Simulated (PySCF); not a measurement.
Be(H)(SeH) (BeH₂Se), SMILES [SeH][BeH]. Atoms are numbered in the order given.

```xyz
4

Be    -0.0035     1.7471     0.0000
H      0.0091     3.0813     0.0000
Se    -0.0419    -0.2877     0.0000
H      1.4298    -0.2890     0.0000
```
Charge 0, spin multiplicity 1.

Coordinates come from a PBE0-D3(BJ)/def2-TZVP optimisation.

All values below come from r2SCAN/def2-TZVPD run with PySCF.

Mulliken values depend strongly on the basis, most of all with diffuse functions as here. ESP charges are fitted to the potential on shells at 1.4 to 2.0 van der Waals radii. Atomic charges (e):

```
atom  Mulliken  ESP fit  meta-Löwdin    IAO
----  --------  -------  -----------  -----
Be1       0.05        ?         1.07   1.26
H2        0.03        ?        -0.47  -0.55
Se3      -0.27        ?        -0.69  -0.78
H4        0.19        ?         0.08   0.07
```

**Question.** What belongs in the gaps? (An estimate is asked for; the answer gives what the named calculation found.)

**Answer.** 
- Be1, ESP fit: 0.45
- H2, ESP fit: -0.26
- Se3, ESP fit: -0.30
- H4, ESP fit: 0.11
